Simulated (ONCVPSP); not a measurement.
Building the ONCV potential for chromium (Cr) (PBE, scalar-relativistic).

| Quantity | Value |
| --- | --- |
| Element | Cr |
| Generator | ONCVPSP 4.0.1 |
| Type | optimised norm-conserving Vanderbilt (ONCV) |
| Functional | PBE |
| Relativity | scalar-relativistic |
| Frozen core | [Ar] |
| Valence charge | 6 |
| Reference configuration | 3d6 |
| Partial waves | s scattering state at 0.05 Ha: rc 1.50 bohr, ncon 4, nbas 8, qcut 4.8 1/bohr, 2 projectors, debl 1.9 Ha; p scattering state at 0.21 Ha: rc 1.40 bohr, ncon 4, nbas 9, qcut 4.8 1/bohr, 2 projectors, debl 0.4 Ha; 3d: rc 1.60 bohr, ncon 4, nbas 8, qcut 10.5 1/bohr, 2 projectors, debl 4 Ha |
| Local potential | polynomial inside 1.00 bohr (lpopt 3, dvloc0 3 Ha) |
| Core correction | Teter function fitted to the true core (icmod 2), fcfact 0.7 |

All-electron outer shells of the reference configuration (PBE, scalar-relativistic, ld1.x):

```
shell  level (eV)  outermost node (bohr)  outermost maximum (bohr)
   3d       -1.33                      –                      0.86
```

(1) Does the generator finish with these settings?

## Answers

(1) No. ONCVPSP 4.0.1 stopped with "sratom123: lschfb convergence ERROR n,l,iter= 3 2 4": the all-electron bound-state solver failed for one shell.

Time and hardware: the ONCVPSP run behind this lasted 0.03 s of wall time on one thread (processor not recorded).
